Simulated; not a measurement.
Results of a calculation; reference values are marked as such.
Question: Species: Np52+. Configuration: [Kr] 4d5. Code: a radial shooting solver on a logarithmic mesh with Libxc functionals. Model: Dirac Kohn-Sham, LB94 model potential, spin-unpolarised, spherical densities, finite nucleus; open shells fill j = l - 1/2 first; Fermi nuclear charge, rms radius 5.7436 fm.

Spin-orbit splittings of the eigenvalues, e(l+1/2) - e(l-1/2), with zeta = 2 splitting/(2l+1) and mean radii in bohr:

shell  occ.  splitting (eV)  zeta (eV)  <r> j=l-1/2  <r> j=l+1/2
2p        6            4070       2713      0.04482      0.05517
3p        6           961.3      640.8       0.1343       0.1521
3d       10           195.5      78.18       0.1309       0.1361
4p        6           310.2      206.8       0.2865       0.3139
4d        5               ?          ?       0.3008       0.3082
5p        0           136.3      90.85       0.5004       0.5355

Estimate the 4d splitting.

Answer: 63.03 eV (zeta = 25.21 eV).

Timing: the run behind this took 0.22 s of wall time on one thread (processor not recorded).
